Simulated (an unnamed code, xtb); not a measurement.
One start relaxed at several levels (xtb for GFN2-xTB, else the unnamed code in def2-TZVP; the unnamed code runs restricted): C2H8Ge2 (intended: SMILES [CH2]1[GeH2][CH2][GeH2]1), H7 moved onto C3.

```xyz
12

C      0.4608     1.2301     0.5726
Ge    -0.1023     1.1648    -1.2873
C     -0.5470    -0.6738    -0.8375
Ge     0.0162    -0.6086     1.0224
H     -0.1485     1.9500     1.1566
H      1.5505     1.4178     0.6608
H     -0.8442    -1.3092     0.0357
H      1.0924     1.2600    -2.2696
H     -1.6367    -0.8616    -0.9257
H      0.0623    -1.3937    -1.4215
H     -1.1785    -0.7037     2.0049
H      1.2751    -1.4722     1.2888
```
Charge 0, spin multiplicity 1.

Bonds are judged by distance (1.2 times the sum of covalent radii, 1.32 for bridging hydrogen, 1.5 where pieces are held stiffly; atoms across a flat four-ring of two O, N, S or halogen bridges, and doubly bridged s-block atoms, are not joined).

```
level                                                    first stationary point  lowering from it (kcal/mol)        final structure  point group  C–Ge bonds (Å)   C–H bonds (Å)  Ge–H bonds (Å)  lowest mode (cm⁻¹)  rough cost (core-s, shared machine)
--------  ---------------------------------------------------------------------  ---------------------------  ---------------------  -----------  --------------  --------------  --------------  ------------------  -----------------------------------
GFN2-xTB                                                                minimum                          0.0  [CH3][GeH2][CH2][GeH]           C1  1.969 to 2.012  1.086 to 1.093  1.505 to 1.627                  33                                    -
PBE       very flat minimum (lowest mode 15 cm⁻¹; its symmetry is not resolved)                          0.0  [CH3][GeH2][CH2][GeH]           C1  1.975 to 1.994  1.098 to 1.101  1.551 to 1.618                  15                                  700
PBE0                                                                    minimum                          0.0  [CH3][GeH2][CH2][GeH]           C1  1.961 to 1.975  1.091 to 1.094  1.541 to 1.603                  29                                 1000
```

PBE: Another start of this set ends 12.6 kcal/mol lower at this level (the intended ring: bonds 4 C–Ge, 4 C–H, 4 Ge–H, with a cross-ring Ge···Ge contact inside the distance cutoff; D2h).
PBE0: Another start of this set ends 14.8 kcal/mol lower at this level (the intended ring: bonds 4 C–Ge, 4 C–H, 4 Ge–H, with a cross-ring Ge···Ge contact inside the distance cutoff; D2h).
